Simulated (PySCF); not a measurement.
A fit for the 33S shielding

GIAO PBE0/pcSseg-1 on GFN2-xTB geometries (PySCF 2.14, gas phase, non-relativistic):

```csv
SMILES,Hirshfeld charge (e) of S,σ(S) (ppm)
COC[SiH2]S,-0.159,803.6
C=CS[SiH2]COC,-0.076,570.1
CCS[SiH2]COC,-0.110,665.7
COC[SiH2]SC1CC1,-0.098,641.4
COC[SiH2]SC(C)C,-0.108,607.8
COC[SiH2]SC(C)(C)C,-0.100,568.3
```

(1) Fit σ(S) as a line in the Hirshfeld charge of S. How well does it hold?

(2) A further member, `COC[SiH2]SC`, has x = -0.110. What does the line predict, and what does the calculation give?

Results:

(1) σ = 322.8 − 2949.5 x, with x in e; correlation -0.93, rms deviation 30.2 ppm, largest 49.4 ppm at `COC[SiH2]SC(C)(C)C`. A charge says how many electrons sit at the atom, not how easily they circulate, so such a line holds only within like compounds.

(2) The line gives 647.2 ppm; the calculation 739.5 ppm, a difference of 92.3 ppm, outside the usual scatter of the fit.

Cost: 7 timed runs behind this (PBE0/pcSseg-1 NMR shielding; inputs of 13 to 25 atoms) took 33 to 68 s of wall time each (median 50 s), on one thread of Arm Neoverse N1 or Arm Neoverse V1. The hosts were shared with other jobs, which can slow a run.
